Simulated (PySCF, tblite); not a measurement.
Isomers of C6H16P2. Calculated harmonic vibrations of the isolated species, GFN2-xTB (tblite), most abundant isotopes, no scaling. Against measured fundamentals such values can be off by several per cent, at times by over 20. Modes of hydrogen on phosphorus can be 10 to 20 % off. One conformer each.

Electronic energies: PBE0/pcSseg-1 single points on the GFN2-xTB geometries (PySCF, gas phase).

| SMILES | electronic energy, lowest = 0 (kcal/mol) |
| --- | --- |
| C=[P@@](P)(CC)C(C)C | 40.5 |
| CC(C)PCP(C)C | 6.1 |
| CC(C)CPP(C)C | 0.0 |
| CPCCCP(C)C | 6.5 |
| C=[P@](C)(P)C(C)(C)C | 42.6 |

Q: How do GFN2-xTB zero-point energies change the relative energies?

A: 
```json
{"SMILES": "CC(C)CPP(C)C", "ZPE (kcal/mol)": "128.4", "of it from modes above 1550 cm⁻¹": "67.5", "electronic (kcal/mol)": "0.0", "with ZPE, lowest = 0 (kcal/mol)": "0.0", "lowest mode (cm⁻¹)": "23", "rings": "0"}
{"SMILES": "CC(C)PCP(C)C", "ZPE (kcal/mol)": "127.3", "of it from modes above 1550 cm⁻¹": "67.2", "electronic (kcal/mol)": "6.1", "with ZPE, lowest = 0 (kcal/mol)": "5.0", "lowest mode (cm⁻¹)": "22", "rings": "0"}
{"SMILES": "CPCCCP(C)C", "ZPE (kcal/mol)": "127.4", "of it from modes above 1550 cm⁻¹": "67.1", "electronic (kcal/mol)": "6.5", "with ZPE, lowest = 0 (kcal/mol)": "5.5", "lowest mode (cm⁻¹)": "22", "rings": "0"}
{"SMILES": "C=[P@@](P)(CC)C(C)C", "ZPE (kcal/mol)": "125.6", "of it from modes above 1550 cm⁻¹": "66.5", "electronic (kcal/mol)": "40.5", "with ZPE, lowest = 0 (kcal/mol)": "37.7", "lowest mode (cm⁻¹)": "36", "rings": "0"}
{"SMILES": "C=[P@](C)(P)C(C)(C)C", "ZPE (kcal/mol)": "124.9", "of it from modes above 1550 cm⁻¹": "66.6", "electronic (kcal/mol)": "42.6", "with ZPE, lowest = 0 (kcal/mol)": "39.1", "lowest mode (cm⁻¹)": "62", "rings": "0"}
```

The zero-point energies span 3.5 kcal/mol, from `C=[P@](C)(P)C(C)(C)C` to `CC(C)CPP(C)C`. The order is unchanged.

Q: And how do the electronic energies of GFN2-xTB itself compare?

A: `CC(C)CPP(C)C` 0.0; `CC(C)PCP(C)C` 14.9; `CPCCCP(C)C` 14.5; `C=[P@@](P)(CC)C(C)C` 40.2; `C=[P@](C)(P)C(C)(C)C` 37.0 kcal/mol, lowest = 0. Against the energies above, taken from the same isomer `CC(C)CPP(C)C`, the largest difference is 8.8 kcal/mol.

Time and hardware: 5 of the runs behind this (PBE0/pcSseg-1 NMR shielding; inputs of 24 atoms) needed 51 s to 3.2 min of wall time each (median 2.1 min), on one thread (processor not recorded).
